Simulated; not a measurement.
Reactions of C2H10BNSi, SMILES `BCN[SiH2]C`.

Calculated with an electronic-structure code (gas phase, PBE0-D4/def2-TZVP geometries, no zero-point term in ΔE). CCSD(T)/CBS is the MP2 limit (def2-TZVPP, def2-QZVPP) plus CCSD(T) − MP2 in def2-TZVPP, frozen cores. This one scheme is used for every species. Functionals use def2-TZVPP. Triplets are unrestricted, without spin–orbit coupling. One conformer a species, not always the lowest.

| reaction | MP2/CBS(def2) (eV) | HF/CBS(def2) (eV) | PBE-D4 (eV) | CCSD(T)/CBS(def2) (eV) |
| --- | --- | --- | --- | --- |
| `BCN[SiH2]C` + `CCCS` → `BCN[SiH3]` + `CCCCS` | 0.49 | 0.38 | 0.50 | 0.47 |
| `BCN[SiH2]C` → `BN([SiH3])CC` | -1.13 | -1.05 | -1.06 | -1.12 |
| `BCN[SiH2]C` → `BCN[SiH3]` + `[CH2]` (triplet) | 5.14 | 3.40 | 5.06 | 4.99 |
| `BCN[SiH2]C` + H₂O → `C[SiH2]NCO` + BH₃ | 0.74 | 0.47 | 0.71 | 0.69 |

Largest T1 diagnostic: 0.012, for `BN([SiH3])CC`.

Wall-clock times of runs on species here: CCSD(T)/def2-TZVPP single point (9 runs), 0.3 s to 24 min each. They ran on 2 to 4 threads of various AMD EPYC, Arm Neoverse and Intel Xeon processors (where recorded). Some shared hosts; development build.
